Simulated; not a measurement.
Reactions of CH6GeTe, SMILES `[CH3][GeH2][TeH]`.

Calculated with an electronic-structure code (gas phase, PBE0-D4/def2-TZVP geometries, no zero-point term in ΔE). CCSD(T)/CBS adds triple-zeta CCSD(T) − MP2 to the extrapolated MP2 energy (def2 sets, frozen cores). This one scheme is used for every species. Double bonds are as drawn, so ΔE can hold a change between cis and trans. DFT in def2-TZVPP. B3LYP here is the variant with VWN-RPA as its local correlation; programs differ in this. def2 core potentials past Kr. For Ge, Te outer-core shells are correlated without core-valence functions, which leaves a few kJ/mol of doubt a bond. Scalar relativity is left out up to krypton. One conformer a species, not always the lowest.

| reaction | B3LYP-D4 (kJ/mol) | HF/CBS(def2) (kJ/mol) | CCSD(T)/CBS(def2) (kJ/mol) |
| --- | --- | --- | --- |
| `[CH3][GeH2][TeH]` + `COCF` → `COC(F)[TeH]` + `[CH3][GeH3]` | 120 | 139 | 122 |
| `[CH3][GeH2][TeH]` + `C[SiH2]O[SiH3]` → `C[SiH2][O][GeH2][CH3]` + `[SiH3][TeH]` | 74 | 82 | 72 |
| `[CH3][GeH2][TeH]` + `C=NC[SiH2]C` → `C=NC[TeH]` + `C[SiH2][GeH2][CH3]` | 80 | 106 | 80 |
| `[CH3][GeH2][TeH]` + `C=N` → `C=[N][GeH2][CH3]` + H₂Te | 65 | 63 | 68 |
| `[CH3][GeH2][TeH]` + H–F → `[CH3][GeH2][F]` + H₂Te | 1 | -20 | 12 |
| `[CH3][GeH2][TeH]` + `[SiH3][AlH][Cl]` → `[CH3][GeH2][AlH][Cl]` + `[SiH3][TeH]` | -6 | -4 | -9 |
| `[CH3][GeH2][TeH]` + `CCB(O)O` → `[CH3][GeH2][B](O)O` + `CC[TeH]` | 128 | 147 | 124 |
| `[CH3][GeH2][TeH]` + `[SiH3]O/C=C\S` → `[SiH3]O/C=C\[TeH]` + `[CH3][GeH2][SH]` | 16 | 14 | 12 |
| `[CH3][GeH2][TeH]` + `C[SiH2]F` → `F[SiH2]C[TeH]` + `[CH3][GeH3]` | 108 | 116 | 104 |
| `[CH3][GeH2][TeH]` + `C#CO` → `C#C[O][GeH2][CH3]` + H₂Te | 15 | 7 | 20 |

Largest T1 diagnostic: 0.013, for `C#CO`.

Wall times of runs on species here (2 to 15 atoms): PBE0-D4/def2-TZVPP single point (27 runs), 0.15 to 6.5 s each on 2 to 4 threads, plus one NVIDIA H100 GPU for 2 of the runs; PBE0-D4/def2-TZVP vibrational analysis (18 runs), 1.2 s to 6.1 min each on 2 to 4 threads. They ran on various AMD EPYC, Arm Neoverse and Intel Xeon processors (where recorded). Some hosts and some GPUs were shared, and the program was a development build.
